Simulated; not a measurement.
Isolated molecules relaxed with PBE0-D4/def2-TZVP; ΔE leaves out vibrations. CCSD(T)/CBS is the MP2 limit (def2-TZVPP, def2-QZVPP) plus CCSD(T) − MP2 in def2-TZVPP, frozen cores. DFT in def2-TZVPP. Each species was taken in one conformer, which may not be the lowest.

`C=C(F)C[SiH3]` + `NC[SiH2]Cl` → `NC([SiH3])[SiH2]Cl` + `C=C(C)F`  (formal exchange of groups at the Si–C bond)

`C=C(F)C[SiH3]`:

```xyz
12

C     1.477    0.582   -1.373
C     0.858   -0.291   -0.596
F     0.676   -1.552   -1.039
C     0.273   -0.088    0.748
Si   -1.619   -0.137    0.757
H     1.634    1.594   -1.029
H     1.830    0.298   -2.354
H     0.591    0.879    1.144
H     0.639   -0.864    1.429
H    -2.119   -1.441    0.257
H    -2.092    0.061    2.153
H    -2.147    0.957   -0.098
```

`NC[SiH2]Cl`:

Cartesian coordinates in Å:
```
N 1.162 0.310 -0.914
C 0.077 -0.561 -0.491
Si -1.019 0.314 0.747
Cl 0.150 0.891 2.350
H 1.764 -0.150 -1.585
H 1.738 0.577 -0.125
H 0.386 -1.533 -0.074
H -0.564 -0.785 -1.353
H -2.066 -0.602 1.263
H -1.628 1.539 0.182
```

`NC([SiH3])[SiH2]Cl`:

```xyz
13

N    -0.252   -1.375    0.933
C     0.226   -0.045    0.533
Si    1.306   -0.071   -1.022
Si   -1.225    1.129    0.451
Cl   -2.572    0.403   -0.934
H    -0.913   -1.736    0.255
H     0.510   -2.040    0.991
H     0.836    0.370    1.350
H     1.856    1.272   -1.355
H     0.516   -0.583   -2.172
H     2.436   -1.011   -0.775
H    -0.787    2.472   -0.002
H    -1.937    1.216    1.747
```

`C=C(C)F`:

```xyz
9

C     0.320   -1.191    0.685
C     0.421    0.044    0.227
C    -0.521    0.793   -0.635
F     1.502    0.781    0.549
H     1.091   -1.616    1.312
H    -0.543   -1.791    0.433
H    -0.859    1.700   -0.128
H    -0.025    1.100   -1.560
H    -1.386    0.180   -0.883
```

```tsv
species	PBE0-D4 energy (Eh)
`C=C(F)C[SiH3]`	-507.57862
`NC[SiH2]Cl`	-845.88635
`NC([SiH3])[SiH2]Cl`	-1136.46522
`C=C(C)F`	-217.00030
```

Question: Work out ΔE.

Answer: ΔE = (-1136.46522) + (-217.00030) − (-507.57862) − (-845.88635) = -0.00055 Eh = -1.4 kJ/mol. CCSD(T)/CBS gives -0.5 kJ/mol.

Largest T1 diagnostic among the species: 0.012.

The D4 term adds −5.7 kJ/mol with B3LYP and −3.1 kJ/mol with PBE0; it sums over pairs of atoms, weighted by their polarisabilities, and B3LYP, whose exchange is more repulsive, gets the larger term. In def2-TZVPP, CCSD(T) changes the Hartree–Fock value by −9.2 kJ/mol (the triples alone add −1.9 kJ/mol) and MP2 changes it by −9.4 kJ/mol.

B3LYP here is the variant with VWN-RPA as its local correlation; programs differ in this.

Wall-clock times of runs on species here (9 to 13 atoms): PBE0-D4/def2-TZVPP single point (4 runs), 1.4 to 5.5 s each; MP2/def2-QZVPP single point (4 runs), 9.5 to 38 s each; PBE0-D4/def2-TZVP relaxation (4 runs), 11 to 48 s each; PBE0-D4/def2-TZVP vibrational analysis (2 runs), 53 s to 2 min each; CCSD(T)/def2-TZVPP single point (4 runs), 37 s to 15 min each. They ran on 2 to 4 threads of Arm Neoverse V1 or Intel Xeon Platinum 8581C. The hosts were shared, and the program was a development build.
